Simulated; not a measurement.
Reactions of CH7AlGe (`[CH3][AlH][GeH3]`).

Computed with an electronic-structure code on PBE0-D4/def2-TZVP structures; ΔE is electronic, products minus reactants. CCSD(T)/CBS adds triple-zeta CCSD(T) − MP2 to the extrapolated MP2 energy (def2 sets, frozen cores). This one scheme is used for every species. Functionals use def2-TZVPP. Elements past krypton have def2 core potentials. For As, Ge, Te outer-core shells are correlated without core-valence functions, which leaves a few kJ/mol of doubt a bond. Scalar relativity is left out up to krypton. One conformer a species, not always the lowest. Close contacts that the SMILES don't draw, and that count in the energies: S···Al 2.56 Å in `[CH3][AlH][O]CS`.

```
                                                                  reaction  CCSD(T)/CBS(def2) (kcal/mol)
 `[CH3][AlH][GeH3]` + `C1[SiH2][AsH]1` → `C[As]1C[SiH2]1` + `[AlH2][GeH3]`                             ?
                     `[CH3][AlH][GeH3]` + `OCS` → `[CH3][AlH][O]CS` + GeH₄                         -33.1
               `[CH3][AlH][GeH3]` + `F[SiH3]` → `F[SiH2][AlH][GeH3]` + CH₄                           0.3
  `[CH3][AlH][GeH3]` + `CN[SiH2]F` → `C[N]([GeH3])[SiH2]F` + `[CH3][AlH2]`                           5.5
                 `[CH3][AlH][GeH3]` + `N=C=O` → `[CH3][AlH][N]=C=O` + GeH₄                             ?
                             `[CH3][AlH][GeH3]` → `[CH3][AlH2]` + `[GeH2]`                             ?
                     `[CH3][AlH][GeH3]` + `NBO` → `[CH3][AlH][O]BN` + GeH₄                         -27.9
                        `[CH3][AlH][GeH3]` + HCl → `[CH3][AlH][Cl]` + GeH₄                         -34.7
`[CH3][AlH][GeH3]` + `CO[Si](F)(S)Cl` → `CO[Si](F)(Cl)SC` + `[AlH2][GeH3]`                          14.0
                 `[CH3][AlH][GeH3]` + H₂Te → `[GeH3][TeH]` + `[CH3][AlH2]`                          -7.9
```

Question: Fill in the missing values. (Estimate.)

Answer: the program gave: `[CH3][AlH][GeH3]` + `C1[SiH2][AsH]1` → `C[As]1C[SiH2]1` + `[AlH2][GeH3]`: +8.3 kcal/mol; `[CH3][AlH][GeH3]` + `N=C=O` → `[CH3][AlH][N]=C=O` + GeH₄: -30.1 kcal/mol; `[CH3][AlH][GeH3]` → `[CH3][AlH2]` + `[GeH2]`: +48.3 kcal/mol.

Largest T1 diagnostic: 0.018, for `N=C=O`.

Wall-clock times of runs on species here (2 to 13 atoms): PBE0-D4/def2-TZVPP single point (24 runs), 0.2 to 11 s each on 2 to 4 threads, plus one NVIDIA H100 GPU for 3 of the runs; PBE0-D4/def2-TZVP vibrational analysis (19 runs), 1.5 s to 3.3 min each on 2 to 4 threads, plus one NVIDIA H100 GPU for one of the runs. They ran on various AMD EPYC, Arm Neoverse and Intel Xeon processors (where recorded). Some hosts and some GPUs were shared, so the times are rough. The program was a development build.
